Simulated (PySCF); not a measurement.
One of the candidates below gave these computed data.

All candidates are C2H7ClSi2.

| technique | computed result |
| --- | --- |
| XPS | Si2p3/2 106.6, Si2p3/2 107.3, Cl2p3/2 205.8, C1s 290.2, C1s 290.4, Si1s 1846.2, Si1s 1847.1, Cl1s 2828.4 eV [ΔSCF SCAN, pcX-2 on the ionised atom, pcseg-1 elsewhere, spin-free X2C, 2p3/2 from a spin–orbit splitting computed afterwards within the 2p shell] |
| Triplet | lowest triplet excitation (Tamm–Dancoff): 4.30 eV [TDA CAM-B3LYP/def2-SVPD] |
| NMR, other nuclei | isotropic shieldings of nuclei other than C and H, by class: 361 (1 Si), 459 (1 Si), 1020 (1 Cl) ppm [GIAO PBE0/pcSseg-1] |
| Polarisability | 93.3 au [CAM-B3LYP/def2-SVPD] |
| 13C NMR | chemical shifts (computed TMS as zero) by class: 143.5 (1 C), 140.5 (1 C) ppm [GIAO PBE0/pcSseg-1] |
| Rotational structure | rotational constants A, B, C: 2.612, 1.759, 1.191 GHz [GFN2-xTB] |

Electronic properties: PySCF, gas phase, density fitting. Levels stand in brackets. The structure is a single GFN2-xTB conformer in the gas phase; no vibrational or solvent corrections. NMR classes are plain means over equivalent atoms (diastereotopic ones count apart unless rotation or inversion swaps them), as if these changed places fast.

Question: Which candidate is it?
A. `[SiH3][C@]1(Cl)C[SiH2]1`
B. `C=C[Si@H]([SiH3])Cl`
C. `[SiH3]/C=C(\[SiH3])Cl`

Answer: B. It is `C=C[Si@H]([SiH3])Cl`. Numbering: `[CH2:1]=[CH:2][Si@H:3]([SiH3:4])[Cl:5]`. Its formula, C2H7ClSi2, gives 1 degree of unsaturation: 0 rings and 1 π bond in the structure found. 2 carbons fall into 2 classes; from least to most shielded: terminal =CH2 carbon [C1] (143.5 ppm), alkene CH carbon [C2] (140.5 ppm). The other shieldings belong to: 361 ppm, chlorine-bound silicon [Si3]; 459 ppm, SiH3 silicon [Si4]; 1020 ppm, silicon-bound chlorine [Cl5]. The core levels belong to: Si2p3/2 106.6 eV, SiH3 silicon [Si4]; Si2p3/2 107.3 eV, chlorine-bound silicon [Si3]; Cl2p3/2 205.8 eV, silicon-bound chlorine [Cl5]; C1s 290.2 eV, alkene CH carbon [C2]; C1s 290.4 eV, terminal =CH2 carbon [C1]; Si1s 1846.2 eV, SiH3 silicon [Si4]; Si1s 1847.1 eV, chlorine-bound silicon [Si3]; Cl1s 2828.4 eV, silicon-bound chlorine [Cl5]. The optimised geometry has point group C1 and is an asymmetric top.

The others, at the same levels:
- `[SiH3][C@]1(Cl)C[SiH2]1` fails: its computed 13C shifts are 28.2 (1 C), 14.0 (1 C) ppm, lowest triplet excitation (Tamm–Dancoff) is 4.65 eV (against 4.30 eV) and static isotropic polarisability is 91.6 au (against 93.3 au).
- `[SiH3]/C=C(\[SiH3])Cl` fails: its computed 13C shifts are 160.1 (1 C), 141.1 (1 C) ppm, rotational constant A is 3.311 GHz (against 2.612 GHz) and smallest rotational constant is 1.009 GHz (against 1.191 GHz).

Each candidate is one conformer, not necessarily the lowest. The conformers computed, where there is a choice (atom-mapped SMILES and torsion angles):
- `[CH2:1]=[CH:2][Si@H:3]([SiH3:4])[Cl:5]`: C1–C2–Si3–Si4 110°

Time and hardware: 7 timed runs behind this (inputs of 12 atoms) needed 24 s to 1.8 min of wall time each (median 43 s), on one thread of AMD EPYC or Arm Neoverse N1 (where recorded). Among them: PBE0/pcSseg-1 NMR shielding (3 runs), 24 to 62 s each; TDDFT CAM-B3LYP/def2-SVPD (2 runs), 37 to 43 s each; TDDFT PBE0/def2-SVPD, 66 s. The times give a sense of scale, and aren't a controlled comparison. Some hosts were shared, so the times are rough.
